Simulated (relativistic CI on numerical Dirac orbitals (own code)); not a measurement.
Line list: Electric-dipole lines, Rn LXXIII

Method of calculation: Dirac-Coulomb-Breit CI, orbitals from a KLI potential per configuration, model QED, unscaled Slater integrals (own radial code, finite nucleus).

CI space (outside the closed core [Ne]): 3s²3p², 3s²3p3d, 3s3p³, 3s²3d², 3p⁴, 3s3p²3d, 3p²3d², 3s3p3d², 3p³3d, 3s²3d4s, 3s²3d4p, 3s²3p4s, 3s3p3d4s, 3p³4s, 3s3p3d4p, 3s²3p4p, 3p³4p, 3s²3p4d, 3p²3d4s, 3s²3p4f, 3s3p²4s, 3p²3d4p, 3s3p²4p, 3s3p²4d, 3s3p²4f, 3s²4s², 3s²3p5s, 3s²4s4p, 3s²3p5p, 3s²3p5d, 3s²3p5f, 3s²3p5g, 3s²4p², 3s3p4s², 3s3p4s4p, 3s3p²5s. Levels of other configurations are missing.

```
λ vac (Å)              Lower               Upper   A (s⁻¹)  E lower (10³ cm⁻¹)  E upper (10³ cm⁻¹)
   2.5543     3s²3p² ³P0 [1]  3s²3p4d ³D°1 [348]  1.98e+14                 0.0             39150.3
   2.9611     3s3p³ ³P°2 [4]   3s3p²4d ³D3 [361]  2.07e+14              7660.2             41431.7
   2.9634     3s²3p² ³P1 [2]  3s²3p4d ³P°2 [349]  1.80e+14              5905.0             39649.9
   2.9679     3s²3p² ¹D2 [3]  3s²3p4d ³F°3 [350]  2.14e+14              5993.0             39686.8
   2.9817     3s3p³ ³D°1 [5]   3s3p²4d ³D2 [362]  1.51e+14              7910.7             41448.5
   3.1049   3s²3p3d ³F°2 [6]   3s²3p4f ³G3 [353]  4.26e+14              8050.8             40258.1
   3.1107   3s3p²3d ³D1 [10]  3s3p²4f ³F°2 [365]  3.93e+14              9855.3             42002.1
   3.1154   3s3p²3d ³D2 [11]  3s3p²4f ³F°3 [366]  4.27e+14              9930.3             42028.9
   3.1437   3s²3p3d ³D°1 [7]   3s²3p4f ³F2 [354]  2.94e+14              8524.1             40334.2
   3.2283   3s²3p3d ³F°3 [9]   3s²3p4f ³G4 [356]  4.37e+14              9581.5             40557.6
   3.2291   3s²3p3d ³P°2 [8]   3s²3p4f ³D3 [355]  4.06e+14              9563.1             40531.3
   3.2311   3s3p²3d ³D3 [12]  3s3p²4f ³F°4 [367]  4.44e+14             11322.6             42271.9
   3.2390   3s3p²3d ³F2 [13]  3s3p²4f ³G°3 [368]  4.27e+14             11463.8             42338.0
   11.731     3s²3p² ³P0 [1]    3s²3p3d ³D°1 [7]  1.81e+13                 0.0              8524.1
   11.757   3s²3p3d ³P°2 [8]     3s²3d² ³P2 [72]  1.19e+13              9563.1             18068.3
   11.764     3s²3p² ³P1 [2]   3s²3p3d ³P°1 [23]  1.45e+13              5905.0             14405.6
   11.771   3s3p²3d ³D2 [11]   3s3p3d² ³D°2 [77]  1.60e+13              9930.3             18425.9
   11.802   3s²3p3d ³F°3 [9]     3s²3d² ¹G4 [71]  1.18e+13              9581.5             18054.5
   11.825     3s3p³ ³D°1 [5]    3s3p²3d ³D1 [44]  1.70e+13              7910.7             16367.1
   11.840   3s3p²3d ³D3 [12]   3s3p3d² ³F°4 [97]  1.21e+13             11322.6             19768.4
   11.866     3s3p³ ³P°2 [4]    3s3p²3d ³D2 [41]  1.21e+13              7660.2             16087.6
   11.873   3s3p²3d ³F2 [13]  3s3p3d² ³G°3 [100]  9.66e+12             11463.8             19886.5
   11.877     3s²3p² ¹D2 [3]   3s²3p3d ³D°2 [25]  1.43e+13              5993.0             14412.3
   11.932   3s²3p3d ³F°3 [9]     3s²3d² ³F3 [69]  9.80e+12              9581.5             17962.1
   11.933   3s3p²3d ³D3 [12]   3s3p3d² ⁵D°3 [95]  1.12e+13             11322.6             19702.8
   11.996     3s3p³ ³P°2 [4]    3s3p²3d ³D3 [38]  7.31e+12              7660.2             15996.6
   12.000     3s²3p² ¹D2 [3]   3s²3p3d ³F°3 [22]  8.06e+12              5993.0             14326.7
   12.128   3s²3p3d ³D°1 [7]     3s²3d² ³F2 [46]  1.79e+13              8524.1             16769.6
   12.456   3s²3p3d ³F°2 [6]    3s3p²3d ³G3 [40]  8.46e+12              8050.8             16078.9
   12.480  3s²3p3d ³F°3 [22]   3s3p²3d ³F3 [127]  1.22e+13             14326.7             22339.4
```

Terms are leading LS components. Brackets give the number of a level in order of energy, since labels repeat. The list gives strong lines, with weight on those to low levels, without lines whose two gauges differ by over a factor of 2.5, among the lowest 400 of 1108 levels, so that lines to higher ones, which can be the strongest, are missing. Levels whose partners in the same complex of configurations lie outside the list can be far off, and so can their lines. Rates are taken at the computed energies, electric ones in the length gauge.

At this charge energies of transitions that change n are usually good to better than 1 %, and those within a shell (Δn = 0) to a few per cent.

LS names give the leading component of a level, which can be under half, so a name can repeat, a term be missing and a line seem to break the LS rules.

Cost: the calculation behind this took 3 s of wall time on one thread (processor not recorded).
